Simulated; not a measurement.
Reactions of CH₆S₂Si, SMILES `CSS[SiH3]`.

Isolated molecules relaxed with PBE0-D4/def2-TZVP; ΔE leaves out vibrations. CCSD(T)/CBS adds triple-zeta CCSD(T) − MP2 to the extrapolated MP2 energy (def2 sets, frozen cores). This one scheme is used for every species. For Ge, Se outer-core shells are correlated without core-valence functions, which leaves a few kJ/mol of doubt a bond. Scalar relativity is left out up to krypton. One conformer a species, not always the lowest. Close contacts that the SMILES don't draw, and that count in the energies: Cl···B 2.28 Å in `B[SiH2][SiH2]Cl`.

Order these by ΔE at CCSD(T)/CBS, lowest first. (Best estimate.)
A. `CSS[SiH3]` + `C=CS` → `C=CS[SiH3]` + `CSS`
B. `CSS[SiH3]` + `B[SiH2][SiH2]Cl` → `CB[SiH2][SiH2]Cl` + `[SiH3]SS`
C. `CSS[SiH3]` + `Cc1ccc[se]1` → `C[SiH2]SSC` + `c1cc[se]c1`
D. `CSS[SiH3]` + `BB` → `BB[SiH3]` + `CSS`
E. `CSS[SiH3]` + `CB(N)O` → `CNB(C)O` + `[SiH3]SS`
F. `CSS[SiH3]` + `[SiH3][GeH3]` → `[SiH3][GeH2][SiH3]` + `CSS`
G. `CSS[SiH3]` + `BO` → `OB[SiH3]` + `CSS`
H. `CSS[SiH3]` + `CCB(O)O[SiH3]` → `OB([SiH3])O[SiH3]` + `CCSSC`

B (-0.59 eV), C (-0.40 eV), A (+0.04 eV), F (+0.37 eV), E (+0.48 eV), D (+0.65 eV), G (+0.86 eV), H (+1.16 eV).

Largest T1 diagnostic: 0.015, for `BB[SiH3]`.

Wall times of runs on species here: PBE0-D4/def2-TZVP vibrational analysis (17 runs), 13 s to 3.6 min each. They ran on 2 to 4 threads of various AMD EPYC, Arm Neoverse and Intel Xeon processors (where recorded), plus one NVIDIA H100 GPU for 2 of the runs. Some shared hosts and GPUs; development build.
